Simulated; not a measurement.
Si(GeH3)Me3 (C3H12GeSi), relaxed as a singlet with RKS PBE0-D4/def2-SVP, starting from the GFN2-xTB geometry. Force threshold 0.02 eV/Å.

Start:

| atom | x (Å) | y (Å) | z (Å) |
| --- | --- | --- | --- |
| C1 | -0.640 | -0.227 | 1.846 |
| C2 | 1.926 | 0.366 | 0.175 |
| C3 | -0.103 | -1.794 | -0.800 |
| Ge4 | -1.097 | 1.536 | -1.133 |
| Si5 | 0.083 | -0.114 | 0.085 |
| H6 | -1.165 | 2.897 | -0.501 |
| H7 | -2.543 | 1.234 | -1.406 |
| H8 | -0.566 | 1.843 | -2.503 |
| H9 | -0.139 | -0.984 | 2.442 |
| H10 | -1.697 | -0.475 | 1.816 |
| H11 | -0.541 | 0.722 | 2.366 |
| H12 | 2.507 | -0.362 | 0.733 |
| H13 | 2.053 | 1.331 | 0.660 |
| H14 | 2.357 | 0.440 | -0.820 |
| H15 | 0.290 | -1.743 | -1.812 |
| H16 | -1.149 | -2.082 | -0.868 |
| H17 | 0.426 | -2.587 | -0.279 |

**Question.** Estimate the energy that the relaxation releases and the steps that it takes.

**Answer.** 3.6 kcal/mol, in 6 steps; 16 s on 4 threads of Arm Neoverse V1 on a shared host. The force fell under the threshold at step 5, but the optimiser went on. No frequencies were taken in this run, so the end may be a saddle point.

**Question.** Does the start keep its bonding and symmetry?

**Answer.** By distances, no bond broke or formed. The bond that changes most is Ge4–H8, from 1.50 to 1.55 Å (atoms count from 1). Point group C3 at the start, C3 at the end, both within 0.05 Å.

**Question.** Predict the relaxed structure.

**Answer.** 
```xyz
17

C    -0.645   -0.228    1.818
C     1.896    0.375    0.175
C    -0.098   -1.768   -0.799
Ge   -1.110    1.558   -1.149
Si    0.078   -0.111    0.081
H    -1.045    2.935   -0.450
H    -2.604    1.197   -1.308
H    -0.531    1.741   -2.570
H    -0.112   -0.992    2.407
H    -1.711   -0.505    1.791
H    -0.559    0.731    2.353
H     2.469   -0.379    0.740
H     2.027    1.345    0.681
H     2.342    0.455   -0.828
H     0.312   -1.725   -1.820
H    -1.154   -2.073   -0.872
H     0.444   -2.556   -0.251
```
Bond lengths: 3 × C–Si 1.88 Å; 1 × Ge–Si 2.39 Å; 9 × C–H 1.10 Å; 3 × Ge–H 1.55 Å.
